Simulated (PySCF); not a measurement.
## $^{29}$Si chemical shifts

Computed data (PySCF 2.14.0 with density-fitted response routines): GFN2-xTB structure, shieldings: GIAO PBE0/pcSseg-1. In vacuum, a single conformation, no relativistic terms, equivalent nuclei averaged.

Shieldings were converted by a linear fit to measured shifts: $^{29}$Si (scatter 8.9 ppm rms, 25.8 ppm with the 6 outliers that the fit left out vs TMS, solution or neat liquid). A few per cent of atoms miss by over 2 rms, more outside the fitted compound classes.

Give the $^{29}$Si shifts of `CC(=O)[C@@H]1C[Si@H](Cl)O[SiH2]1`, `COC[Si@H](O)[SiH3]`, `CO[SiH2][SiH2]OC`, `CC(O[SiH3])O[SiH3]`.

## Answers


```json
{"compound": "[CH3:1][C:2](=[O:3])[C@@H:4]1[CH2:5][Si@H:6]([Cl:7])[O:8][SiH2:9]1", "environment": "Si6: silicon bonded to C, Cl, O, H, in a 5-membered ring", "δ (ppm)": "7.6"}
{"compound": "[CH3:1][C:2](=[O:3])[C@@H:4]1[CH2:5][Si@H:6]([Cl:7])[O:8][SiH2:9]1", "environment": "Si9: silicon bonded to C, O, 2 H, in a 5-membered ring", "δ (ppm)": "-11.8"}
{"compound": "[CH3:1][O:2][CH2:3][Si@H:4]([OH:5])[SiH3:6]", "environment": "Si4: silicon bonded to C, O, Si, H", "δ (ppm)": "-14.0"}
{"compound": "[CH3:1][O:2][CH2:3][Si@H:4]([OH:5])[SiH3:6]", "environment": "Si6: silicon bonded to Si, 3 H", "δ (ppm)": "-108.7"}
{"compound": "CO[SiH2][SiH2]OC", "environment": "silicon bonded to O, Si, 2 H (×2)", "δ (ppm)": "-31.7"}
{"compound": "CC(O[SiH3])O[SiH3]", "environment": "silicon bonded to O, 3 H (×2)", "δ (ppm)": "-44.6"}
```

Run times: 4 timed runs behind this (PBE0/pcSseg-1 NMR shielding; inputs of 16 to 18 atoms) took 24 to 52 s of wall time each, on one thread of Arm Neoverse N1 or Arm Neoverse V1. The hosts were shared with other jobs, which can slow a run.
